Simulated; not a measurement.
The gradient vanishes at this geometry of C2H7Te (charge -1), reached from a start meant as [TeH(CH3)2]−, here in pieces C2H6Te + H (point group C2v).

```xyz
10

Te     1.2013     0.0000     0.1220
H      3.5914     0.0000     0.3645
C     -0.4192     1.6103    -0.0427
H     -0.9354     1.4963    -1.0051
H     -1.1183     1.4959     0.7963
H      0.0766     2.5886     0.0081
C     -0.4192    -1.6103    -0.0427
H     -0.9354    -1.4963    -1.0051
H      0.0766    -2.5886     0.0081
H     -1.1183    -1.4960     0.7963
```
Charge -1, spin multiplicity 1.

### Question
A frequency calculation with PBE-D3(BJ)/def2-TZVPD with def2 ECPs, restricted as run follows. What does it show?

### Answer
First-order saddle, 411i cm⁻¹. Harmonic wavenumbers (cm⁻¹): 411i, 102, 106, 121, 274, 342 (the lowest ones). The lowest imaginary mode moves mainly H2. Stepping along it and relaxing lowers the energy by 21.9 kcal/mol: it rearranges (formed Te1–H2), and the centre is T-shaped and planar, C at the apex, trans C/H, and the point group is then Cs (minimum). The finite-difference Hessian keeps the D3 coordination weights fixed. Another start of this set ends 0.54 kcal/mol lower than the final point (T-shaped and planar, H at the apex, trans C/C; that end against this one: C–Te 2.43 against 2.18/2.45 Å; H–Te 1.68 against 1.92 Å; sorted bond angles differing by up to 83°; H–C–Te–H torsions 61/180° against 0/62/120/121/180°; C2v).  At the first point: Which piece holds the charge is not read from the run.
